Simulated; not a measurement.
cis-OsMe2(PF3)4 (C₂H₆F₁₂OsP₄). Charge 0, multiplicity 1. Geometry r2SCAN-D4/def2-SVP; atoms count from 1.

```xyz
25

C    -0.543    0.953    1.823
C    -1.077   -1.779    0.450
F     2.155   -1.341   -2.334
F     0.295   -0.288   -3.425
F     0.020   -2.421   -2.375
F     0.786    2.837   -1.794
F     2.774    1.853   -0.879
F     1.289    3.092    0.532
F     2.407   -2.232    0.673
F     1.149   -1.496    2.570
F     2.894   -0.108    1.704
F    -2.614    0.249   -2.095
F    -2.203    2.335   -0.957
F    -3.143    0.481    0.226
Os    0.081    0.041   -0.113
P     0.630   -0.992   -2.035
P     1.216    1.933   -0.556
P     1.646   -0.934    1.177
P    -1.943    0.782   -0.760
H    -1.105    1.890    1.684
H     0.320    1.218    2.455
H    -1.176    0.248    2.379
H    -1.870   -2.008   -0.279
H    -1.543   -1.632    1.435
H    -0.447   -2.681    0.494
```

In the def2 sets Os takes a core potential; there is no spin–orbit coupling. Single mean-field runs in def2-TZVP are fitted with def2-universal-jkfit.

Question: Estimate the Mulliken populations from the PBE0/def2-TZVP orbitals of the program.

Answer: 
```tsv
atom	charge (e)	d electrons
C1	-0.65	–
C2	-0.65	–
F3	-0.22	–
F4	-0.22	–
F5	-0.22	–
F6	-0.22	–
F7	-0.22	–
F8	-0.22	–
F9	-0.21	–
F10	-0.20	–
F11	-0.21	–
F12	-0.21	–
F13	-0.21	–
F14	-0.20	–
Os15	0.04	6.84
P16	0.73	–
P17	0.73	–
P18	0.73	–
P19	0.73	–
H20	0.15	–
H21	0.15	–
H22	0.16	–
H23	0.15	–
H24	0.16	–
H25	0.15	–
```
Mulliken values depend strongly on the basis.

Question: And the Mayer bond orders between heavy atoms (over 0.3)?

Answer: C1–Os15 0.68 (2.23 Å); C2–Os15 0.68 (2.23 Å); Os15–P16 1.06 (2.25 Å); Os15–P17 1.06 (2.25 Å); Os15–P18 0.94 (2.25 Å); Os15–P19 0.94 (2.25 Å); F3–P16 1.09 (1.59 Å); F4–P16 1.09 (1.59 Å); F5–P16 1.10 (1.59 Å); F6–P17 1.09 (1.59 Å); F7–P17 1.09 (1.59 Å); F8–P17 1.10 (1.59 Å); F9–P18 1.11 (1.59 Å); F10–P18 1.12 (1.58 Å); F11–P18 1.11 (1.59 Å); F12–P19 1.11 (1.59 Å); F13–P19 1.11 (1.59 Å); F14–P19 1.12 (1.58 Å).
